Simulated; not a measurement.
Several starts with the same atoms were relaxed. C3H12Si2, drawn as CC(C)([SiH3])[SiH3]. Multiplicity 1 throughout.

Atoms are numbered as in this geometry, which each start damages in one way:

```xyz
17

C     -0.0796    -0.9559     1.2958
C     -0.0011    -0.1306     0.0052
C      0.0632    -1.0562    -1.2164
Si    -1.5116     0.9840    -0.1252
Si     1.5275     0.9661     0.0482
H     -0.9849    -1.6008     1.2922
H     -0.1265    -0.2923     2.1866
H      0.8126    -1.6114     1.3948
H      0.1203    -0.4657    -2.1567
H     -0.8396    -1.7029    -1.2640
H      0.9579    -1.7135    -1.1614
H     -2.7278     0.1585    -0.1614
H     -1.5654     1.8804     1.0394
H     -1.4292     1.7847    -1.3560
H      1.4590     1.8625     1.2120
H      2.7301     0.1262     0.1501
H      1.5952     1.7668    -1.1834
```
Charge 0, spin multiplicity 1.

A. bond C3-H11 stretched by 1.4 A
B. all coordinates scaled by 0.85
C. all coordinates scaled by 1.20
D. bond C3-H10 stretched by 0.5 A
E. positions of C1 and Si4 exchanged
F. positions of C2 and Si4 exchanged
G. all coordinates scaled by 1.40

Problem. Say which proposals end with the intended bond graph after optimisation with PBE-D3(BJ)/def2-TZVP, restricted.

Solution. A, B, C, D, E, G. The others end as: F → C[Si](C)(C)[SiH3].

|  | first stationary point | ΔE (kcal/mol) |
|---|---|---|
| A | minimum | 26.8 |
| B | minimum | 26.8 |
| C | minimum | 26.8 |
| D | minimum | 26.8 |
| E | minimum | 26.8 |
| F | minimum | 0.0 |
| G | minimum | 26.8 |

ΔE is the electronic energy of the final structure above the lowest one found. Bonds are judged by distance (1.2 times the sum of covalent radii, 1.32 for bridging hydrogen, 1.5 where pieces are held stiffly; atoms across a flat four-ring of two O, N, S or halogen bridges, and doubly bridged s-block atoms, are not joined). An optimiser finds the nearest stationary point, so a lower structure may exist.
